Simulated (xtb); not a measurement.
C2HCl2 (SMILES Cl[C]=CCl), doublet, geometry from GFN2-xTB, atoms displaced at random by about 0.1 Å a coordinate.

Here is a job for xtb.
```
$ xtb mol.xyz --gfn 2 --uhf 1 --opt --json

# file mol.xyz
5

Cl     2.03771548    -0.17591694     0.03459683
C      0.32544372    -0.82781820     0.03488912
C     -0.81468917    -0.54808470     0.12507084
Cl    -1.72703877     0.96993394     0.04038707
H     -1.64653566    -1.39523257     0.05113253
```

**Question.** What does this run give for the total energy at the end of the optimisation, dipole moment?

**Answer.** 
```
Item                                              Result
-------------------------------------------  -----------
total energy at the end of the optimisation  -13.7775 Eh
dipole moment                                     0.96 D
```
